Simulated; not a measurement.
Reactions of CH5AlClN (`[NH2][AlH][CH2]Cl`).

Gas-phase electronic energies from the program, PBE0-D4/def2-TZVP geometries. CCSD(T)/CBS is the MP2 limit (def2-TZVPP, def2-QZVPP) plus CCSD(T) − MP2 in def2-TZVPP, frozen cores. This one scheme is used for every species. DFT in def2-TZVPP. For Se outer-core shells are correlated without core-valence functions, which leaves a few kJ/mol of doubt a bond. Scalar relativity is left out up to krypton. Each species was taken in one conformer, which may not be the lowest. Close contacts that the SMILES don't draw, and that count in the energies: Cl···Al 2.70 Å in `[NH2][AlH][CH2]Cl`; Cl···Al 2.55 Å in `C[O][AlH][CH2]Cl`; Al···Cl 2.46 Å in `Cl[CH2][AlH][Cl]`.

| reaction | ωB97M-V (kcal/mol) | CCSD(T)/CBS(def2) (kcal/mol) |
| --- | --- | --- |
| `[NH2][AlH][CH2]Cl` + `C[SiH2]Cl` → `[NH2][AlH][CH2][SiH2]Cl` + `CCl` | -4.4 | -4.9 |
| `[NH2][AlH][CH2]Cl` + `COCF` → `C[O][AlH][NH2]` + `FCCCl` | -32.0 | -33.7 |
| `[NH2][AlH][CH2]Cl` + `COB(N)OC` → `C[O][AlH][CH2]Cl` + `COB(N)N` | -1.2 | -1.0 |
| `[NH2][AlH][CH2]Cl` + `FC[SiH3]` → `[NH2][AlH][CH2][SiH3]` + `FCCl` | -11.3 | -11.5 |
| `[NH2][AlH][CH2]Cl` + `SS[SiH2]Cl` → `Cl[CH2][AlH][Cl]` + `N[SiH2]SS` | -9.4 | -9.4 |
| `[NH2][AlH][CH2]Cl` + `CC(F)F` → `CC(F)(F)CCl` + `[NH2][AlH2]` | 4.7 | 4.9 |
| `[NH2][AlH][CH2]Cl` + `ClCC=[Se]` → `[NH2][AlH][CH2]C=[Se]` + `ClCCl` | -5.4 | -4.4 |
| `[NH2][AlH][CH2]Cl` + `O[SiH2]S` → `[AlH2][CH2]Cl` + `N[SiH](O)S` | 10.0 | 10.3 |
| `[NH2][AlH][CH2]Cl` + `CC([SiH3])C=N` → `C[CH]([SiH3])[AlH][NH2]` + `N=CCCl` | -0.8 | -0.8 |
| `[NH2][AlH][CH2]Cl` + `C=N` → `C=[N][AlH][NH2]` + `CCl` | -16.1 | -16.2 |

Largest T1 diagnostic: 0.017, for `[NH2][AlH][CH2]C=[Se]`.

Wall-clock times of runs on species here (5 to 15 atoms): PBE0-D4/def2-TZVPP single point (30 runs), 0.6 to 8 s each; PBE0-D4/def2-TZVP vibrational analysis (23 runs), 9.5 s to 6.6 min each. They ran on 2 to 8 threads of various AMD EPYC, Arm Neoverse and Intel Xeon processors (where recorded). Some hosts were shared with other jobs. The program was a development build.
